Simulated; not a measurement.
The numbers below are computed, except where a source is named.
Fm XV, configuration [Xe] 4f14 5d10 5f6 6s1 6p1 (not the ground configuration).

Level of theory: scalar-relativistic Kohn-Sham, LDA (Slater exchange, Perdew-Wang correlation), spin-polarised, spherical densities, finite nucleus; open shells are filled with parallel spins first (spin-orbit coupling, left out, can overturn this in heavy ions); Fermi nuclear charge, rms radius 5.89 fm (estimated from 0.836 A^(1/3) + 0.57 fm) (a radial shooting solver on a logarithmic mesh with Libxc functionals).

Energy parts (eV):
| part | energy |
|---|---|
| total | -941995.39 |
| kinetic | 1150816.39 |
| electron-nucleus | -2402036.64 |
| Hartree | 323478.06 |
| exchange-correlation | -14253.20 |

Orbitals (lengths in bohr, moments of r in powers of bohr):
orbital  occ.  eigenvalue (eV)  <1/r>
1s up       1        -142724.1  143.6
1s down     1        -142723.9  143.6
2s up       1        -27796.02  33.92
2s down     1        -27795.81  33.92
2p up       3        -22408.06  26.91
2p down     3        -22407.84  26.91
3s up       1        -7397.405  12.39
3s down     1        -7396.035  12.39
3p up       3        -5929.789  10.45
3p down     3        -5928.354  10.45
3d up       5        -4813.968  9.592
3d down     5        -4812.773  9.593
4s up       1        -2164.206  5.438
4s down     1        -2163.118  5.438
4p up       3        -1685.929  4.668
4p down     3        -1684.878  4.668
4d up       5        -1261.061  4.212
4d down     5        -1259.904  4.212
4f up       7        -831.6395  3.876
4f down     7        -830.1323  3.877
5s up       1        -696.7760  2.536
5s down     1        -692.6020  2.544
5p up       3        -540.9668  2.166
5p down     3        -535.9237  2.175
5d up       5        -391.9355  1.854
5d down     5        -386.1177  1.864
5f up       6        -249.0891  1.482
5f down     0        -242.4849  1.491
6s up       1        -290.3905  1.237
6s down     0        -283.2360  1.234
6p up       1        -239.6981  1.070
6p down     0        -233.0631  1.060

The highest occupied level is 6p up at -239.70 eV. The configuration is held as typed, so some empty levels lie below it. Spin moment in Bohr magnetons: 8. The spin density at the nucleus is 4618 e/bohr^3 (1s 9, 2s -4, 3s -35, 4s 24, 5s -123, 6s 4747). Summed over all electrons, <r^2> = 21.22 bohr^2, which gives a Langevin (diamagnetic) susceptibility term of -16.8 x 10^-6 cm^3/mol. The electron density at the nucleus is 1.362e+07 e/bohr^3 (large components only).

The run behind this took 0.66 s of wall time on one thread (processor not recorded).
